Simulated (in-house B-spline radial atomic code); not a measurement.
## Response and correlation of Pu66+

Closed shell [Ar] 3d10. Computed with an all-electron radial atomic-structure program (B-spline basis): Dirac-Hartree-Fock, relativistic RPA (time-dependent Dirac-Hartree-Fock) for the response and second-order many-body perturbation theory for correlation, no-pair Dirac-Coulomb Hamiltonian, finite nucleus.

Command:
```bash
python run_mb.py task.json out
```
Settings (nuclear radius in fm, box in bohr, cutoff in hartree):
```
basis_form          2
Z                   94
core_configuration  [Ar] 3d10
rms_radius          5.8948
mass_number         244
speed_of_light      137.036
box_radius          1.557
lmax                7
intervals           54
virtual_cutoff      220900.0
```

Cost of the run: 3.5 s on 1 thread of Intel(R) Xeon(R) 6975P-C (shared host).

```tsv
multipole (bohr³, bohr⁵, bohr⁷)	uncoupled	coupled RPA
dipole	0.00063869	0.00062861
quadrupole	1.8633e-05	1.9006e-05
octupole	8.0137e-07	?
```

(1) What is the coupled octupole polarisability?

(2) Which subshells carry the dipole polarisability?

(3) What does the dipole shielding factor come to?

Dipole polarisability at imaginary frequency:

| u (Eh) | α(iu) (bohr³) |
| --- | --- |
| 0 | 0.0006286 |
| 27.4 | 0.0006102 |
| 82.3 | 0.0004968 |
| 165 | 0.0003128 |
| 274 | 0.0001743 |
| 548 | 6.066e-05 |
| 1100 | 1.794e-05 |
| 2740 | 3.238e-06 |

(4) What dispersion coefficients follow for two such ions (the dispersion part alone)?

Second-order correlation energy by the highest angular momentum of the excited pair (hartree): s -0.03685, p -0.242, d -0.4951, f -0.5635, g -0.1875, h -0.0815, i -0.03683, k -0.01863.

(5) What is the second-order correlation energy at the partial-wave limit?

## Answers

(1) 8.2125e-07 atomic units, +2 % against the uncoupled value.

(2) 3d5/2 47.9 %, 3d3/2 29.4 %, 3p3/2 16.8 %.

(3) The dipole shielding factor is 0.298, against the exact N/Z = 28/94 = 0.298 of the non-relativistic theorem.

(4) C6 = (3/π)∫α(iu)²du = 4.915e-05 hartree·bohr⁶ and C8 = 7.765e-06 hartree·bohr⁸.

(5) The listed waves sum to -1.6618 hartree; extrapolating the increments as (l + 1/2)⁻⁴ gives -1.6999 hartree, -1.65 eV per electron.
